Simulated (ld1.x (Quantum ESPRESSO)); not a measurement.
aluminium PAW: all-electron and pseudo phase curves

* Element: Al (Z = 13)
* Generator: ld1.x (Quantum ESPRESSO) 7.5
* Type: PAW
* Functional: PBE
* Relativity: scalar-relativistic
* Frozen core: [Ne]
* Valence charge: 3
* Reference configuration: 3s2 3p1
* Partial waves: 3s (bound): rcut 1.85, rcutus 2.35 bohr; 3s channel at 0.35 Ry: rcut 1.85, rcutus 2.35 bohr; 3p (bound): rcut 2.80, rcutus 3.15 bohr; 3p channel at 2.8 Ry: rcut 2.80, rcutus 3.15 bohr; 3d channel at -0.1 Ry: rcut 1.98, rcutus 2.10 bohr
* Local potential: all-electron potential smoothed inside 2.65 bohr (lloc = -1)
* Core correction: Bessel-smoothed model core inside 2.40 bohr
* Augmentation charge: PSQ, inside the norm-conserving radii

The phase is arctan(r·u′/u) with u = r·R(r), unwrapped; energies in Ry, scanned from -3 to 5 Ry. A pole is an energy at which the radial function vanishes at the test radius. The pseudo phase is shifted by a multiple of π to meet the all-electron one at the reference energy, and phase errors are pseudo minus all-electron; the curves can meet again beyond the range given. Levels narrower than the energy grid can be missing from the lists of poles.

```json
{"channel": "s", "radius (bohr)": "3.42", "reference energy (Ry)": "-0.57", "poles, all-electron": "-0.17, 3.62", "poles, pseudo": "-0.17, 3.53", "unbroken range about the reference energy with phases within 0.05 rad": "below 4.7", "phase error 1 Ry above the reference energy (rad)": "-0.000"}
{"channel": "p", "radius (bohr)": "3.42", "reference energy (Ry)": "-0.20", "poles, all-electron": "0.46, 4.16", "poles, pseudo": "0.45, 4.08", "unbroken range about the reference energy with phases within 0.05 rad": "the whole range", "phase error 1 Ry above the reference energy (rad)": "-0.004"}
{"channel": "d", "radius (bohr)": "3.42", "reference energy (Ry)": "-0.10", "poles, all-electron": "1.27, 4.49", "poles, pseudo": "1.28, 4.80", "unbroken range about the reference energy with phases within 0.05 rad": "below 2.3", "phase error 1 Ry above the reference energy (rad)": "+0.002"}
```

Phases in the d channel:

```
E (Ry)  all-electron  pseudo
 -3.00         1.404   1.404
 -2.52         1.389   1.389
 -2.04         1.369   1.369
 -1.56         1.342   1.342
 -1.08         1.300   1.300
 -0.60         1.223   1.223
 -0.12         1.025   1.025
  0.36        -0.089  -0.088
  0.84        -1.345  -1.343
  1.32        -1.588  -1.584
  1.80        -1.737  -1.726
  2.28        -2.009  -1.957
  2.76        -3.602  -3.181
  3.24        -4.443  -4.363
  3.72        -4.604  -4.567
  4.20        -4.679  -4.650
  4.68        -4.732  -4.701
```

Timing: the run behind this needed 1.5 s of wall time on one thread (processor not recorded).
